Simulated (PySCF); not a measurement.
C₄H₃O (SMILES [c]1ccco1), doublet, geometry from GFN2-xTB; PBE/6-31G*, IEF-PCM(methanol) in PySCF.

Input for PySCF:
```python
from pyscf import gto, scf, dft, solvent

mol = gto.M(
    atom='''
O    -0.00407297    0.07202035    1.17779240
C     0.01523432    1.11149462    0.36439717
C    -0.01720427   -1.02440881    0.38574577
C     0.01590251    0.77672463   -0.94435828
C    -0.00581900   -0.65162965   -0.92354072
H    -0.03380726   -1.98146239    0.86699691
H     0.02937772    1.41963845   -1.79726451
H    -0.01166803   -1.28742368   -1.78553519
''',
    basis='6-31g*',
    spin=1,
    verbose=4,
)

mf = dft.UKS(mol)
mf.xc = 'pbe'
mf = mf.PCM()
mf.with_solvent.method = 'IEF-PCM'
mf.with_solvent.eps = 32.613
mf.kernel()
```

What the program printed (banner, timings and long lists left out):

```
PySCF version 2.14.0

[INPUT] verbose = 4
[INPUT] num. atoms = 8
[INPUT] num. electrons = 35
[INPUT] charge = 0
[INPUT] spin (= nelec alpha-beta = 2S) = 1
[INPUT] symmetry False subgroup None
[INPUT] Mole.unit = angstrom
[INPUT] Symbol           X                Y                Z      unit          X                Y                Z       unit  Magmom
[...]
nuclear repulsion = 153.527382219586
number of shells = 36
number of NR pGTOs = 147
number of NR cGTOs = 76
basis = 6-31g*
ecp = {}

******** <class 'pyscf.solvent._attach_solvent.PCMUKS'> ********
method = PCMUKS
initial guess = minao
damping factor = 0
level_shift factor = 0
DIIS = <class 'pyscf.scf.diis.CDIIS'>
diis_start_cycle = 1
diis_space = 8
diis_damp = 0
SCF conv_tol = 1e-09
SCF conv_tol_grad = None
SCF max_cycles = 50
direct_scf = True
direct_scf_tol = 1e-13
number electrons alpha = 18  beta = 17
XC library pyscf.dft.libxc version 7.1.2
    S. Lehtola, C. Steigemann, M. J. T. Oliveira, and M. A. L. Marques,  SoftwareX 7, 1–5 (2018)
XC functionals = pbe
    J. P. Perdew, K. Burke, and M. Ernzerhof,  Phys. Rev. Lett. 77, 3865 (1996)
    J. P. Perdew, K. Burke, and M. Ernzerhof,  Phys. Rev. Lett. 78, 1396 (1997)
    J. P. Perdew, K. Burke, and M. Ernzerhof,  Phys. Rev. Lett. 77, 3865 (1996)
    J. P. Perdew, K. Burke, and M. Ernzerhof,  Phys. Rev. Lett. 78, 1396 (1997)
radial grids:
    Treutler-Ahlrichs [JCP 102, 346 (1995); DOI:10.1063/1.469408] (M4) radial grids

becke partition: Becke, JCP 88, 2547 (1988); DOI:10.1063/1.454033
pruning grids: <function nwchem_prune>
grids dens level: 3
symmetrized grids: False
atomic radii adjust function: <function treutler_atomic_radii_adjust>
small_rho_cutoff = 0
******** <class 'pyscf.solvent.pcm.PCM'> (In testing) ********

WARN: PCM is an experimental feature. It is still in testing.
Features and APIs may be changed in the future.

lebedev_order = 29 (302 grids per sphere)
eps = 32.613
frozen = False
Set gradient conv threshold to 3.16228e-05
tot grids = 99984
PCM E_diel = -0.000180777108960594
Solvent Energy = -0.000180777108960594
init E= -229.886963910345

PCM E_diel = -0.0058523067403946
Solvent Energy = -0.0058523067403946
cycle= 1 E= -228.981835062219  delta_E= 0.905  |g|= 0.371  |ddm|= 2.21
PCM E_diel = -0.0085757517103417
Solvent Energy = -0.0085757517103417
cycle= 2 E= -228.865235955016  delta_E= 0.117  |g|= 0.62  |ddm|= 0.829
PCM E_diel = -0.0032001927108506
Solvent Energy = -0.0032001927108506
cycle= 3 E= -229.042380207585  delta_E= -0.177  |g|= 0.0899  |ddm|= 0.547
PCM E_diel = -0.00432152666033777
Solvent Energy = -0.00432152666033777
cycle= 4 E= -229.046469864119  delta_E= -0.00409  |g|= 0.0294  |ddm|= 0.119
PCM E_diel = -0.00383677981596698
Solvent Energy = -0.00383677981596698
cycle= 5 E= -229.046831429985  delta_E= -0.000362  |g|= 0.0158  |ddm|= 0.039
PCM E_diel = -0.00387646993025157
Solvent Energy = -0.00387646993025157
cycle= 6 E= -229.046957500642  delta_E= -0.000126  |g|= 0.00448  |ddm|= 0.017
PCM E_diel = -0.0038810849338094
Solvent Energy = -0.0038810849338094
cycle= 7 E= -229.046969319516  delta_E= -1.18e-05  |g|= 0.000731  |ddm|= 0.00473
PCM E_diel = -0.0038766649390742
Solvent Energy = -0.0038766649390742
cycle= 8 E= -229.046970219546  delta_E= -9e-07  |g|= 0.00074  |ddm|= 0.00249
PCM E_diel = -0.00388053892003833
Solvent Energy = -0.00388053892003833
cycle= 9 E= -229.046970536337  delta_E= -3.17e-07  |g|= 0.000319  |ddm|= 0.00103
PCM E_diel = -0.00387819743764561
Solvent Energy = -0.00387819743764561
cycle= 10 E= -229.046970583257  delta_E= -4.69e-08  |g|= 0.000218  |ddm|= 0.000526
PCM E_diel = -0.00387860351778045
Solvent Energy = -0.00387860351778045
cycle= 11 E= -229.046970610065  delta_E= -2.68e-08  |g|= 3.74e-05  |ddm|= 0.000251
PCM E_diel = -0.00387859210281783
Solvent Energy = -0.00387859210281783
cycle= 12 E= -229.046970611076  delta_E= -1.01e-09  |g|= 2.48e-05  |ddm|= 7.03e-05
PCM E_diel = -0.00387875684758236
Solvent Energy = -0.00387875684758236
cycle= 13 E= -229.046970611357  delta_E= -2.81e-10  |g|= 1.3e-05  |ddm|= 3.47e-05
PCM E_diel = -0.00387850422070842
Solvent Energy = -0.00387850422070842
Extra cycle  E= -229.046970611116  delta_E= 2.42e-10  |g|= 2.57e-05  |ddm|= 3.57e-05
converged SCF energy = -229.046970611116  <S^2> = 0.75796163  2S+1 = 2.0079458
```
